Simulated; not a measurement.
## Abstraction of F: C2H2F2Si + C2H2F3 → C2H2FSi + C2H2F4

Species: C2H2F2Si `C#C[SiH](F)F`, singlet; C2H2F3 `[CH2]C(F)(F)F`, doublet; C2H2FSi `C#C[SiH]F`, doublet; C2H2F4 (norflurane) `FCC(F)(F)F`, singlet. A radical takes F: the energy is the difference in strength between the Si–F bond broken and the C–F bond made.

Shapes, held fixed at every level: PBE0-D4/def2-TZVP. Programs: an electronic-structure code. The zero-point and thermal change to 298 K, harmonic and unscaled (PBE0-D4/def2-TZVP), is +7.2 kJ/mol.

Question: Estimate ΔH(298 K) of this reaction.

Answer: The highest level, CCSD(T)/CBS estimate, gives ΔH(298 K) = +214.1 kJ/mol; the levels span +190.9 to +232.7. The column of differences is taken from that level and isn't an error. No measured value is set beside it here. Spin contamination: C2H2FSi (⟨S²⟩ up to 0.82). Open shells run unrestricted. The CBS estimate extrapolates MP2 from def2-TZVPP and def2-QZVPP and adds CCSD(T) − MP2 in the triple-zeta set, cores frozen.

```csv
level,kind,ΔH(298 K) (kJ/mol),less CCSD(T)/CBS estimate
MP2/def2-SVP,perturbation theory,+199.9,-14.2
HF/def2-TZVPP,Hartree–Fock,+232.7,+18.6
r2SCAN-D4/def2-TZVPP,meta-GGA,+205.6,-8.5
BHLYP-D4/def2-TZVPP,global hybrid,+216.6,+2.5
PBE0-D4/def2-TZVPP,global hybrid,+190.9,-23.2
CCSD/def2-TZVPP,coupled cluster or CI,+214.2,+0.1
CCSD(T)/CBS estimate,coupled cluster or CI,+214.1,0.0
```

Timing: 24 of the runs behind this (inputs of 6 to 8 atoms) took 1.9 s to 5.7 min of wall time each (median 7.5 s), on 2 to 4 threads (processor not recorded). Among them: PBE0-D4/def2-TZVPP single point (4 runs), 1.9 to 6.5 s each; CCSD(T)/def2-TZVPP single point (4 runs), 29 s to 5.7 min each. Each time covers all that its run computed. The program was a development build.
